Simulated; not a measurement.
Isoelectronic series with 73 electrons, all held in the configuration [Xe] 4f14 5d3 6s2, which need not be the ground one along the series. Calculated with a radial shooting solver on a logarithmic mesh with Libxc functionals: Dirac Kohn-Sham, PBE, spin-unpolarised, spherical densities, finite nucleus; open shells fill j = l - 1/2 first; Fermi nuclear charge, rms radius of each element as measured or else 0.836 A^(1/3) + 0.57 fm. Total energies (hartree) and orbital eigenvalues (eV) (* marks an orbital that is empty in some or all of the ions):

ion    E (hartree)     5d5/2*      5d3/2      6s1/2      4f7/2
Ta     -15623.6387    -3.1687    -3.7401    -5.3476   -23.3349
W+     -16163.0550   -12.9468   -13.7795   -13.0361   -41.9488
Re2+   -16713.9190   -25.2106   -26.3213   -22.4390   -63.9971
Os3+   -17276.2527   -39.4456   -40.8561   -33.2605   -88.8615
Ir4+   -17850.2277   -55.3987   -57.1337   -45.3545  -116.2351
Pt5+   -18435.8594   -72.9223   -75.0085   -58.6344  -145.9341
Au6+   -19033.3056   -91.9206   -94.3861   -73.0438  -177.8347
Tl8+   -20264.0466  -134.0903  -137.4052  -105.1069  -247.9054
Pb9+   -20897.5994  -157.1745  -160.9623  -122.7121  -285.9544
Bi10+  -21543.4723  -181.5491  -185.8440  -141.3447  -325.9517
Po11+  -22201.7586  -207.1902  -212.0277  -160.9934  -367.8620
At12+  -22872.7981  -234.0776  -239.4948  -181.6514  -411.6547

Estimate the row of Hg7+.

Answer. E (hartree) -19642.6444; 5d5/2* -112.3264; 5d3/2 -115.2010; 6s1/2 -88.5439; 4f7/2 -211.8478.

Timing: 13 timed runs behind this took 0.24 to 0.28 s of wall time each (median 0.25 s), on one thread (processor not recorded).
